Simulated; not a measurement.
Program: an electronic-structure code. Geometries: PBE0-D4/def2-TZVP. ΔE: electronic, gas phase. CBS: MP2 limit from def2 TZ/QZ plus the TZ coupled-cluster correction, frozen cores. Functionals use def2-TZVPP. B3LYP here is the variant with VWN-RPA as its local correlation; programs differ in this. For Ge outer-core shells are correlated without core-valence functions, which leaves a few kJ/mol of doubt a bond. Scalar relativity is left out up to krypton. One conformer a species, not always the lowest.

Reaction (redistribution): `[CH3][Ge]([F])([F])[F]` + `CSC(O)[SiH3]` → `C[S][Ge]([CH3])([F])[F]` + `OC(F)[SiH3]`

CCSD(T)/CBS gives +45.6 kJ/mol.

Problem. Another level gave +38.0 kJ/mol. Which?
A. B3LYP/def2-TZVPP
B. MP2/def2-TZVPP
C. CCSD(T)/def2-TZVPP
D. ωB97X-V/def2-TZVPP

Solution. D. ωB97X-V 38.0, B3LYP 32.6, CCSD(T)/def2-TZVPP 44.7, MP2/def2-TZVPP 53.5 kJ/mol.

Largest T1 diagnostic among the species: 0.012.

In def2-TZVPP, CCSD(T) changes the Hartree–Fock value by +9.1 kJ/mol (the triples alone add +1.1 kJ/mol) and MP2 changes it by +17.9 kJ/mol.

CCSD(T)/CBS has its own doubt, a few kJ/mol and more with outer-core shells, so smaller differences from it don't rank the levels.

Wall-clock times of runs on species here: PBE0-D4/def2-TZVP vibrational analysis (3 runs), 41 s to 2.2 min each. They ran on 2 to 4 threads of AMD EPYC 9R45 or Arm Neoverse V1 (where recorded), plus one NVIDIA H100 GPU for one of the runs. Some shared hosts and GPUs; development build.
